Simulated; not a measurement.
Program: an electronic-structure code.

The input (input.yaml):

```yaml
crystal:
  periodic: [false, false, false]
  atoms:
    - { symbol: F, position_ang: [-1.146972, -2.33555, -0.167881] }
    - { symbol: C, position_ang: [0.081821, -1.74549, -0.366932] }
    - { symbol: Sn, position_ang: [0.441298, -0.061019, 1.070367] }
    - { symbol: C, position_ang: [0.216077, 1.968611, -0.193801] }
    - { symbol: O, position_ang: [-0.824682, 1.275556, -0.45319] }
    - { symbol: H, position_ang: [0.888289, -2.505124, -0.260066] }
    - { symbol: H, position_ang: [0.133808, -1.29059, -1.380951] }
    - { symbol: H, position_ang: [-0.993973, -0.151484, 2.088145] }
    - { symbol: H, position_ang: [0.195865, 2.79783, 0.562222] }
    - { symbol: H, position_ang: [1.091668, 1.996259, -0.895013] }
basis:
  gaussian: { orbitals: def2-SVP }
hamiltonian:
  xc: pbe
  dispersion: d4
neb:
  order_check: false
  images: 1
  f_tol: 0.05
  max_iterations: 8
  initial_path: idpp
  climbing: true
  final_atoms:
    - { symbol: F, position: [1.07033421, -1.9120333, -1.19515091] }
    - { symbol: C, position: [0.00158498, -1.73076568, -0.33430091] }
    - { symbol: Sn, position: [0.42974858, -0.07897028, 1.11524359] }
    - { symbol: C, position: [0.21748107, 1.94603063, -0.21413263] }
    - { symbol: O, position: [-0.87715239, 1.32055595, -0.37115759] }
    - { symbol: H, position: [-0.90488752, -1.43988117, -0.9074791] }
    - { symbol: H, position: [-0.20139213, -2.67148193, 0.22634672] }
    - { symbol: H, position: [-1.01720567, -0.14601417, 2.13571769] }
    - { symbol: H, position: [0.30850606, 2.804927, 0.50291687] }
    - { symbol: H, position: [1.05618182, 1.85663197, -0.95510373] }
```

Command:

```bash
$ dft run input.yaml --threads 2 --pin off --max-ram 3072MiB --backend cpu --events-out ev --progress --plain --runs-dir out
```

Task: What does the program answer?

Result: The program refused the input.

```
Error: 10 input errors — fix all and re-run
  1. invalid value for `neb.final_atoms`: atom 0 takes position alone, and under basis.gaussian position_ang alone
  2. invalid value for `neb.final_atoms`: atom 1 takes position alone, and under basis.gaussian position_ang alone
  3. invalid value for `neb.final_atoms`: atom 2 takes position alone, and under basis.gaussian position_ang alone
  4. invalid value for `neb.final_atoms`: atom 3 takes position alone, and under basis.gaussian position_ang alone
  5. invalid value for `neb.final_atoms`: atom 4 takes position alone, and under basis.gaussian position_ang alone
  6. invalid value for `neb.final_atoms`: atom 5 takes position alone, and under basis.gaussian position_ang alone
  7. invalid value for `neb.final_atoms`: atom 6 takes position alone, and under basis.gaussian position_ang alone
  8. invalid value for `neb.final_atoms`: atom 7 takes position alone, and under basis.gaussian position_ang alone
  9. invalid value for `neb.final_atoms`: atom 8 takes position alone, and under basis.gaussian position_ang alone
 10. invalid value for `neb.final_atoms`: atom 9 takes position alone, and under basis.gaussian position_ang alone
```

The PBE-D4/def2-SVP path search behind this (10 atoms in its input) lasted 0.03 s of wall time on 2 threads of Arm Neoverse N1. The host was shared, and the program was a development build.
